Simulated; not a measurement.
Final energies of NiH in kcal/mol relative to the state "doublet", each level at its own relaxed geometry (unnamed code in def2-TZVP; the program runs unrestricted). These are local relaxations, not a global search.

The multiplicity alone is fixed; the levels may sit in different spatial states of the open shells. CCSD(T) was run as well and is left out as doubtful (T1 = 0.195).

The structure taken as zero, at PBE0/def2-TZVP:

```xyz
2

Ni    -0.0334    -0.0073    -0.7357
H      0.0334     0.0073     0.7357
```
Charge 0, spin multiplicity 2.

```tsv
state	ends at PBE0 as	PBE	r2SCAN	B3LYP (VWN5)	PBE0
doublet	bonds of the start (C∞v)	0.0	0.0	0.0	0.0
quartet	bonds of the start (C∞v)	42.9	30.7	38.2	33.3
```
